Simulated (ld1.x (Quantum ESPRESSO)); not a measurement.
# Pseudopotential generation for technetium (Tc): RRKJ, Wu–Cohen, fully relativistic.

ld1.x (Quantum ESPRESSO) 7.5 was run on this input:

```
&input
   title='Tc', zed=43., rel=2, dft='WC', iswitch=3,
   config='[Kr] 4d6 5s1 5p0', rel_dist='average',
   nld=5, rlderiv=2.45, eminld=-7.0, emaxld=5.0, deld=0.02
 /
 &inputp
   pseudotype=2, tm=.false., rho0=0.005, lloc=2,
   nlcc=.false.,
   file_pseudopw='Tc.UPF', file_wfcaegen='ae.wfc', file_wfcncgen='nc.wfc', file_beta='beta', file_chi='chi'
 /
3
4S  1  0   2.00   0.00  1.30  1.30  0.0
4P  2  1   6.00   0.00  1.25  1.25  0.0
4D  3  2   6.00   0.00  2.25  2.25  0.0
 &test
   configts(1)='4s2 4p6 4d6 5s1 5p0'
 /
```

Command:

```bash
ld1.x < Tc.in > Tc.out
```

Output (shortened: banner, matrices, multipoles, cross overlaps and the repeated all-electron block are left out):

```
Program LD1 v.7.5
     --------------------------- All-electron run ----------------------------

     Tc
     dirac relativistic calculation

     atomic number is 43.00
     dft =WC   lsd =0 sic =0 latt =0  beta=0.20 tr2=1.0E-14
     Exchange-correlation= WC
                           (   1   4  11   4   0   0   0)
     mesh =1231 r(mesh) = 100.86670 a.u. xmin = -7.00 dx = 0.01250
     1 Ry =  13.60569312 eV, c = 137.03599908

     n l j   nl                  e(Ry)          e(Ha)          e(eV)
     Spin orbit split results
     1 0 0.5 1S 1( 2.00)     -1532.5792      -766.2896    -20851.8029
     2 0 0.5 2S 1( 2.00)      -218.3946      -109.1973     -2971.4096
     2 1 0.5 2P 1( 2.00)      -201.4170      -100.7085     -2740.4177
     2 1 1.5 2P 1( 4.00)      -192.7239       -96.3619     -2622.1421
     3 0 0.5 3S 1( 2.00)       -37.8306       -18.9153      -514.7122
     3 1 0.5 3P 1( 2.00)       -31.3022       -15.6511      -425.8880
     3 1 1.5 3P 1( 4.00)       -29.8486       -14.9243      -406.1115
     4 0 0.5 4S 1( 2.00)        -5.1652        -2.5826       -70.2764
     4 1 0.5 4P 1( 2.00)        -3.2642        -1.6321       -44.4118
     4 1 1.5 4P 1( 4.00)        -3.0489        -1.5245       -41.4825
     3 2 1.5 3D 1( 4.00)       -18.2814        -9.1407      -248.7305
     3 2 2.5 3D 1( 6.00)       -18.0020        -9.0010      -244.9296
     4 2 1.5 4D 1( 2.40)        -0.3410        -0.1705        -4.6397
     4 2 2.5 4D 1( 3.60)        -0.3219        -0.1610        -4.3799
     5 0 0.5 5S 1( 1.00)        -0.3085        -0.1542        -4.1973
     5 1 0.5 5P 1( 0.00)        -0.0722        -0.0361        -0.9828
     5 1 1.5 5P 1( 0.00)        -0.0646        -0.0323        -0.8790
     Averaged results
     1 0     1S 1( 2.00)     -1532.5792      -766.2896    -20851.8029
     2 0     2S 1( 2.00)      -218.3946      -109.1973     -2971.4096
     2 1     2P 1( 6.00)      -195.6216       -97.8108     -2661.5673
     3 0     3S 1( 2.00)       -37.8306       -18.9153      -514.7122
     3 1     3P 1( 6.00)       -30.3332       -15.1666      -412.7037
     4 0     4S 1( 2.00)        -5.1652        -2.5826       -70.2764
     4 1     4P 1( 6.00)        -3.1207        -1.5603       -42.4589
     3 2     3D 1(10.00)       -18.1137        -9.0569      -246.4499
     4 2     4D 1( 6.00)        -0.3296        -0.1648        -4.4838
     5 0     5S 1( 1.00)        -0.3085        -0.1542        -4.1973
     5 1     5P 1( 0.00)        -0.0671        -0.0336        -0.9136

     final scf error:  5.1E-16 reached in  27 iterations

     Etot =   -8571.333880 Ry,   -4285.666940 Ha, -116618.938421 eV

     Ekin =    8903.444094 Ry,    4451.722047 Ha,  121137.528086 eV
     Encl =  -20723.366962 Ry,  -10361.683481 Ha, -281955.771354 eV
     Eh   =    3504.519053 Ry,    1752.259527 Ha,   47681.410781 eV
     Exc  =    -255.930066 Ry,    -127.965033 Ha,   -3482.105933 eV

     normalization and overlap integrals

     s(1S/1S) =  1.000000  <r> =   0.0343  <r2> =    0.0016  r(max) =   0.0224
     s(2S/2S) =  1.000000  <r> =   0.1493  <r2> =    0.0263  r(max) =   0.1257
     s(2P/2P) =  1.000000  <r> =   0.1271  <r2> =    0.0198  r(max) =   0.0979
     s(2P/2P) =  1.000000  <r> =   0.1318  <r2> =    0.0212  r(max) =   0.1017
     s(3S/3S) =  1.000000  <r> =   0.4154  <r2> =    0.1978  r(max) =   0.3730
     s(3P/3P) =  1.000000  <r> =   0.4092  <r2> =    0.1950  r(max) =   0.3593
     s(3P/3P) =  1.000000  <r> =   0.4198  <r2> =    0.2051  r(max) =   0.3684
     s(4S/4S) =  1.000000  <r> =   1.0604  <r2> =    1.2760  r(max) =   0.9525
     s(4P/4P) =  1.000000  <r> =   1.1585  <r2> =    1.5414  r(max) =   1.0013
     s(4P/4P) =  1.000000  <r> =   1.1900  <r2> =    1.6272  r(max) =   1.0266
     s(3D/3D) =  1.000000  <r> =   0.3971  <r2> =    0.1894  r(max) =   0.3092
     s(3D/3D) =  1.000000  <r> =   0.4006  <r2> =    0.1926  r(max) =   0.3131
     s(4D/4D) =  1.000000  <r> =   1.8176  <r2> =    4.1552  r(max) =   1.2857
     s(4D/4D) =  1.000000  <r> =   1.8473  <r2> =    4.3033  r(max) =   1.3019
     s(5S/5S) =  1.000000  <r> =   3.4388  <r2> =   13.6682  r(max) =   2.8258
     s(5P/5P) =  1.000000  <r> =   5.1763  <r2> =   32.2248  r(max) =   3.8145
     s(5P/5P) =  1.000000  <r> =   5.3915  <r2> =   34.9864  r(max) =   3.9602

     ------------------------ End of All-electron run ------------------------

     --------------------- Generating NC pseudopotential ---------------------

      Generating local pot.: lloc=2, j= 1.50, matching radius rcloc =   2.2500

      Generating local pot.: lloc=2, j= 2.50, matching radius rcloc =   2.2500

     Fully relativistic calculation: |psi|^2

     Wfc 4S LC norm =  0.99968133 SC norm =  0.00031859 missing  0.00000008

     Wfc 4P LC norm =  0.99973115 SC norm =  0.00026874 missing  0.00000011

     Wfc 4P LC norm =  0.99974321 SC norm =  0.00025640 missing  0.00000040

      Wfc   4S  rcut= 1.302  Estimated cut-off energy=       29.89 Ry
      Using 4 Bessel functions for this wfc, rho(0) = 0.005
      This function has    0 nodes for 0 < r <    1.302

      Wfc   4P  rcut= 1.238  Estimated cut-off energy=      115.76 Ry
      This function has    0 nodes for 0 < r <    1.238

      Wfc   4P  rcut= 1.238  Estimated cut-off energy=      115.46 Ry
      This function has    0 nodes for 0 < r <    1.238

     ------------------- End of pseudopotential generation -------------------

     Computing logarithmic derivative in   2.44751

       Warning: n=1, l=0 expected 0 nodes, found 1
       Setting wfc to zero for this iteration
       (This warning will only be printed once per wavefunction)

     Computing logarithmic derivative in   2.44751
     Computing the partial wave expansion
     R is outside the sphere for l=    0 j= 0.50
     R is outside the sphere for l=    1 j= 0.50
     R is outside the sphere for l=    1 j= 1.50
       no projector for channel:   2
       no projector for channel:   2

     ---------------------- Testing the pseudopotential ----------------------

     Tc
     dirac relativistic calculation

     atomic number is 43.00   valence charge is 15.00
     dft =WC   lsd =0 sic =0 latt =0  beta=0.20 tr2=1.0E-14
     mesh =1231 r(mesh) = 100.86670 xmin = -7.00 dx = 0.01250

     n l  j  nl             e AE (Ry)       e PS (Ry)    De AE-PS (Ry)
     1 0 0.5 4S   1( 2.00)       -5.16522       -5.16522       -0.00000
     2 1 0.5 4P   1( 2.00)       -3.26421       -3.26421       -0.00000
     2 1 1.5 4P   1( 4.00)       -3.04891       -3.04891       -0.00000
     3 2 1.5 4D   1( 2.40)       -0.34101       -0.32947       -0.01154  !
     3 2 2.5 4D   1( 3.60)       -0.32192       -0.32947        0.00755  !
     2 0 0.5 5S   1( 1.00)       -0.30850       -0.30445       -0.00404
     3 1 0.5 5P   1( 0.00)       -0.07223       -0.06985       -0.00238
     3 1 1.5 5P   1( 0.00)       -0.06460       -0.06256       -0.00204

     eps = 5.5E-15  iter = 20

     Etot =   -8571.333880 Ry,   -4285.666940 Ha, -116618.938421 eV
     Etotps =  -160.174764 Ry,     -80.087382 Ha,   -2179.288689 eV

     Ekin =      55.257496 Ry,      27.628748 Ha,     751.816529 eV
     Encl =    -337.200293 Ry,    -168.600147 Ha,   -4587.843708 eV
     Ehrt =     134.152217 Ry,      67.076109 Ha,    1825.233899 eV
     Ecxc =     -17.397217 Ry,      -8.698608 Ha,    -236.701195 eV
     Epseu=       5.013033 Ry,       2.506516 Ha,      68.205786 eV

     ---------------------- End of pseudopotential test ----------------------
```

Generation and configuration tests took about 1.7 s on one core of a shared server CPU.

Transferability test of the new file with ld1.x, input:

```
&input
   title='Tc', zed=43., rel=2, dft='WC', iswitch=2,
   config='[Kr] 4d6 5s1 5p0', rel_dist='average'
 /
 &test
   file_pseudo='Tc.UPF', nconf=8,
   configts(1)='4s2 4p6 4d6 5s1 5p0',
   configts(2)='4s2 4p6 4d5 5s2 5p0',
   configts(3)='4s2 4p6 4d5 5s1 5p0',
   configts(4)='4s2 4p6 4d5 5s0 5p0',
   configts(5)='4s2 4p6 4d3 5s0 5p0',
   configts(6)='4s2 4p6 4d4 5s2 5p1',
   configts(7)='4s1 4p6 4d5 5s2 5p0',
   configts(8)='4s2 4p6 4d5.5 5s1.5 5p0'
 /
```

```bash
ld1.x < Tc.test.in > Tc.test.out
```

Pseudopotential blocks of its output, shortened (energy terms left out; the distinct warnings before each block abridged to one line each):

```
     Warning: n=1, l=0 expected 0 nodes, found 1
     ---------------------- Testing the pseudopotential ----------------------

     n l  j  nl             e AE (Ry)       e PS (Ry)    De AE-PS (Ry)
     1 0 0.5 4S   1( 2.00)       -5.16522       -5.16522       -0.00000
     2 1 0.5 4P   1( 2.00)       -3.26421       -3.26421       -0.00000
     2 1 1.5 4P   1( 4.00)       -3.04891       -3.04891       -0.00000
     3 2 1.5 4D   1( 2.40)       -0.34101       -0.32947       -0.01154  !
     3 2 2.5 4D   1( 3.60)       -0.32192       -0.32947        0.00755  !
     2 0 0.5 5S   1( 1.00)       -0.30850       -0.30445       -0.00404
     3 1 0.5 5P   1( 0.00)       -0.07223       -0.06985       -0.00238
     3 1 1.5 5P   1( 0.00)       -0.06460       -0.06256       -0.00204

     eps = 6.7E-15  iter = 20

     Etot =   -8571.333880 Ry,   -4285.666940 Ha, -116618.938421 eV
     Etotps =  -160.174765 Ry,     -80.087383 Ha,   -2179.288700 eV

     ---------------------- End of pseudopotential test ----------------------

          ---------------------- Testing the pseudopotential ----------------------

     n l  j  nl             e AE (Ry)       e PS (Ry)    De AE-PS (Ry)
     1 0 0.5 4S   1( 2.00)       -5.38831       -5.38723       -0.00108
     2 1 0.5 4P   1( 2.00)       -3.47838       -3.47788       -0.00050
     2 1 1.5 4P   1( 4.00)       -3.26026       -3.25995       -0.00031
     3 2 1.5 4D   1( 2.00)       -0.50235       -0.48948       -0.01288  !
     3 2 2.5 4D   1( 3.00)       -0.48132       -0.48948        0.00816  !
     2 0 0.5 5S   1( 2.00)       -0.37424       -0.37076       -0.00348
     3 1 0.5 5P   1( 0.00)       -0.10720       -0.10426       -0.00294
     3 1 1.5 5P   1( 0.00)       -0.09687       -0.09432       -0.00255

     eps = 5.0E-16  iter = 18

     Etot =   -8571.267444 Ry,   -4285.633722 Ha, -116618.034515 eV
     Etotps =  -160.104592 Ry,     -80.052296 Ha,   -2178.333944 eV
     dEtot_ae =       0.066436 Ry
     dEtot_ps =       0.070173 Ry,   Delta E=      -0.003737 Ry

     ---------------------- End of pseudopotential test ----------------------

          ---------------------- Testing the pseudopotential ----------------------

     n l  j  nl             e AE (Ry)       e PS (Ry)    De AE-PS (Ry)
     1 0 0.5 4S   1( 2.00)       -5.94594       -5.94507       -0.00087
     2 1 0.5 4P   1( 2.00)       -4.03697       -4.03635       -0.00062
     2 1 1.5 4P   1( 4.00)       -3.81913       -3.81859       -0.00054
     3 2 1.5 4D   1( 2.00)       -1.05085       -1.03682       -0.01403  !
     3 2 2.5 4D   1( 3.00)       -1.02909       -1.03682        0.00773  !
     2 0 0.5 5S   1( 1.00)       -0.84026       -0.83554       -0.00472
     3 1 0.5 5P   1( 0.00)       -0.51263       -0.50680       -0.00583  !
     3 1 1.5 5P   1( 0.00)       -0.49525       -0.48991       -0.00534  !

     eps = 5.8E-15  iter = 21

     Etot =   -8570.664199 Ry,   -4285.332100 Ha, -116609.826953 eV
     Etotps =  -159.505526 Ry,     -79.752763 Ha,   -2170.183234 eV
     dEtot_ae =       0.669681 Ry
     dEtot_ps =       0.669239 Ry,   Delta E=       0.000441 Ry

     ---------------------- End of pseudopotential test ----------------------

          ---------------------- Testing the pseudopotential ----------------------

     n l  j  nl             e AE (Ry)       e PS (Ry)    De AE-PS (Ry)
     1 0 0.5 4S   1( 2.00)       -6.58151       -6.58350        0.00198
     2 1 0.5 4P   1( 2.00)       -4.67268       -4.67437        0.00170
     2 1 1.5 4P   1( 4.00)       -4.45482       -4.45643        0.00161
     3 2 1.5 4D   1( 2.00)       -1.66685       -1.65330       -0.01355  !
     3 2 2.5 4D   1( 3.00)       -1.64409       -1.65330        0.00921  !
     2 0 0.5 5S   1( 0.00)       -1.34590       -1.34143       -0.00448
     3 1 0.5 5P   1( 0.00)       -0.96748       -0.95967       -0.00781  !
     3 1 1.5 5P   1( 0.00)       -0.94374       -0.93642       -0.00732  !

     eps = 5.6E-15  iter = 23

     Etot =   -8569.574456 Ry,   -4284.787228 Ha, -116595.000244 eV
     Etotps =  -158.420555 Ry,     -79.210278 Ha,   -2155.421460 eV
     dEtot_ae =       1.759424 Ry
     dEtot_ps =       1.754210 Ry,   Delta E=       0.005214 Ry

     ---------------------- End of pseudopotential test ----------------------

          Warning: n=2, l=1 expected 0 nodes, found 1
     ---------------------- Testing the pseudopotential ----------------------

     n l  j  nl             e AE (Ry)       e PS (Ry)    De AE-PS (Ry)
     1 0 0.5 4S   1( 2.00)       -8.75409       -8.75092       -0.00316
     2 1 0.5 4P   1( 2.00)       -6.80881       -6.80654       -0.00227
     2 1 1.5 4P   1( 4.00)       -6.57927       -6.57734       -0.00193
     3 2 1.5 4D   1( 1.20)       -3.62583       -3.60171       -0.02412  !
     3 2 2.5 4D   1( 1.80)       -3.59713       -3.60171        0.00458
     2 0 0.5 5S   1( 0.00)       -2.78138       -2.78589        0.00451
     3 1 0.5 5P   1( 0.00)       -2.26769       -2.25747       -0.01022  !
     3 1 1.5 5P   1( 0.00)       -2.22520       -2.21514       -0.01005  !

     eps = 1.0E-14  iter = 34

     Etot =   -8564.377268 Ry,   -4282.188634 Ha, -116524.288903 eV
     Etotps =  -153.227147 Ry,     -76.613574 Ha,   -2084.761542 eV
     dEtot_ae =       6.956611 Ry
     dEtot_ps =       6.947618 Ry,   Delta E=       0.008993 Ry

     ---------------------- End of pseudopotential test ----------------------

          ---------------------- Testing the pseudopotential ----------------------

     n l  j  nl             e AE (Ry)       e PS (Ry)    De AE-PS (Ry)
     1 0 0.5 4S   1( 2.00)       -5.74635       -5.74448       -0.00187
     2 1 0.5 4P   1( 2.00)       -3.82475       -3.82412       -0.00063
     2 1 1.5 4P   1( 4.00)       -3.60293       -3.60270       -0.00023
     3 2 1.5 4D   1( 1.60)       -0.78280       -0.76828       -0.01452  !
     3 2 2.5 4D   1( 2.40)       -0.75937       -0.76828        0.00891  !
     2 0 0.5 5S   1( 2.00)       -0.50522       -0.50352       -0.00170
     3 1 0.5 5P   1( 0.33)       -0.19393       -0.19067       -0.00326
     3 1 1.5 5P   1( 0.67)       -0.17920       -0.17636       -0.00284

     eps = 6.8E-15  iter = 27

     Etot =   -8570.781649 Ry,   -4285.390824 Ha, -116611.424939 eV
     Etotps =  -159.616114 Ry,     -79.808057 Ha,   -2171.687867 eV
     dEtot_ae =       0.552231 Ry
     dEtot_ps =       0.558651 Ry,   Delta E=      -0.006420 Ry

     ---------------------- End of pseudopotential test ----------------------

          ---------------------- Testing the pseudopotential ----------------------

     n l  j  nl             e AE (Ry)       e PS (Ry)    De AE-PS (Ry)
     1 0 0.5 4S   1( 1.00)       -6.38752       -6.39010        0.00258
     2 1 0.5 4P   1( 2.00)       -4.45056       -4.45225        0.00170
     2 1 1.5 4P   1( 4.00)       -4.22359       -4.22511        0.00152
     3 2 1.5 4D   1( 2.00)       -1.35108       -1.33059       -0.02049  !
     3 2 2.5 4D   1( 3.00)       -1.32577       -1.33059        0.00482
     2 0 0.5 5S   1( 2.00)       -0.95045       -0.94742       -0.00303
     3 1 0.5 5P   1( 0.00)       -0.58768       -0.58046       -0.00722  !
     3 1 1.5 5P   1( 0.00)       -0.56667       -0.55991       -0.00675  !

     eps = 1.6E-15  iter = 20

     Etot =   -8565.394109 Ry,   -4282.697054 Ha, -116538.123724 eV
     Etotps =  -154.230356 Ry,     -77.115178 Ha,   -2098.410899 eV
     dEtot_ae =       5.939771 Ry
     dEtot_ps =       5.944409 Ry,   Delta E=      -0.004638 Ry

     ---------------------- End of pseudopotential test ----------------------

          ---------------------- Testing the pseudopotential ----------------------

     n l  j  nl             e AE (Ry)       e PS (Ry)    De AE-PS (Ry)
     1 0 0.5 4S   1( 2.00)       -5.27237       -5.27220       -0.00017
     2 1 0.5 4P   1( 2.00)       -3.36720       -3.36729        0.00009
     2 1 1.5 4P   1( 4.00)       -3.15059       -3.15076        0.00017
     3 2 1.5 4D   1( 2.20)       -0.41842       -0.40650       -0.01192  !
     3 2 2.5 4D   1( 3.30)       -0.39837       -0.40650        0.00813  !
     2 0 0.5 5S   1( 1.50)       -0.34087       -0.33716       -0.00370
     3 1 0.5 5P   1( 0.00)       -0.08930       -0.08670       -0.00260
     3 1 1.5 5P   1( 0.00)       -0.08034       -0.07811       -0.00223

     eps = 6.8E-15  iter = 19

     Etot =   -8571.312469 Ry,   -4285.656235 Ha, -116618.647119 eV
     Etotps =  -160.151400 Ry,     -80.075700 Ha,   -2178.970796 eV
     dEtot_ae =       0.021410 Ry
     dEtot_ps =       0.023366 Ry,   Delta E=      -0.001955 Ry

     ---------------------- End of pseudopotential test ----------------------
```
